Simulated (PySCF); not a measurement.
# Distorted geometries of Nd(CH3)3

Nd(CH3)3 (singlet in the valence; each metal's 4f electrons, 3 of them, lie in its core potential, out of spins and levels). PySCF 2.14.0, RKS PBE, Nd lcecp-1-SVP with ECP49, C def2-SVP, H def2-SVP; non-relativistic Hamiltonian with scalar-relativistic core potentials where named; density fitting; no spin-orbit coupling. Relaxed geometry:

```xyz
13

Nd    0.0000    0.0000   -1.0028
C     2.1927    0.0021    0.0226
H     3.0212    0.2503   -0.6828
H     2.2363    0.7542    0.8440
H     2.4346   -0.9876    0.4741
C    -1.0982    1.8979    0.0226
H    -1.7274    2.4913   -0.6828
H    -1.7713    1.5597    0.8440
H    -0.3620    2.6023    0.4741
C    -1.0946   -1.9000    0.0226
H    -1.2938   -2.7416   -0.6828
H    -0.4651   -2.3138    0.8440
H    -2.0726   -1.6147    0.4741
```

Order these distorted geometries by energy above the relaxed one, lowest first.
A.
```xyz
13

Nd    0.0302   -0.0042   -0.9355
C     2.2118    0.0041    0.0544
H     2.9913    0.2469   -0.6797
H     2.2713    0.7801    0.8047
H     2.4439   -1.0042    0.4660
C    -1.1017    1.9096   -0.0058
H    -1.7264    2.4373   -0.7036
H    -1.7664    1.5720    0.8375
H    -0.3836    2.6227    0.5448
C    -1.0637   -1.9177   -0.0381
H    -1.3365   -2.7571   -0.6752
H    -0.4963   -2.3020    0.8295
H    -2.0741   -1.5876    0.4718
```
B.
```xyz
13

Nd    0.0068   -0.0696   -1.0159
C     2.1656   -0.0287    0.0406
H     3.0558    0.2369   -0.6702
H     2.2173    0.8321    0.7822
H     2.4659   -0.9574    0.5183
C    -1.1123    1.9155    0.0226
H    -1.6865    2.4764   -0.6689
H    -1.7683    1.5574    0.8690
H    -0.3779    2.6543    0.4439
C    -1.1185   -1.8773    0.0405
H    -1.3003   -2.7804   -0.7367
H    -0.4660   -2.3482    0.8848
H    -2.0815   -1.6111    0.4606
```
C.
```xyz
13

Nd    0.0887    0.0377   -1.0278
C     2.1586   -0.1201    0.0590
H     2.8884    0.2999   -0.6300
H     2.2750    0.7556    0.7977
H     2.4346   -0.9670    0.4294
C    -1.1548    1.9293    0.0032
H    -1.6573    2.5727   -0.6581
H    -1.7104    1.5892    0.9194
H    -0.2965    2.6205    0.4343
C    -1.1033   -1.9751    0.0405
H    -1.2967   -2.7642   -0.6772
H    -0.4691   -2.3319    0.7625
H    -2.1573   -1.6466    0.5179
```

A (0.21 eV), B (0.33 eV), C (1.21 eV).

Which forces (eV/Å) act in the one that lies 0.33 eV up?


```
Nd  -0.14  0.74  0.11
C    1.16  1.66 -0.97
H   -1.08 -0.38  0.58
H   -0.18 -0.65 -0.18
H    0.18 -0.68  0.60
C    1.40 -1.26  1.35
H   -1.31  0.92 -1.26
H    0.22  0.24 -0.40
H   -0.11 -0.34  0.03
C    1.31 -2.49 -0.65
H    0.24  1.52  1.31
H   -0.81  0.57 -0.94
H   -0.88  0.15  0.42
```
Forces carry noise of the integration grid, about 0.01 to 0.03 eV/Å.

An lcecp potential fixes the number of 4f electrons, so in runs with it no electron can move into or out of that shell.

Timing: 4 timed runs behind this (inputs of 13 atoms) took 5.8 s to 1.9 min of wall time each, on 2 threads of Arm Neoverse V2. The hosts were shared with other jobs.
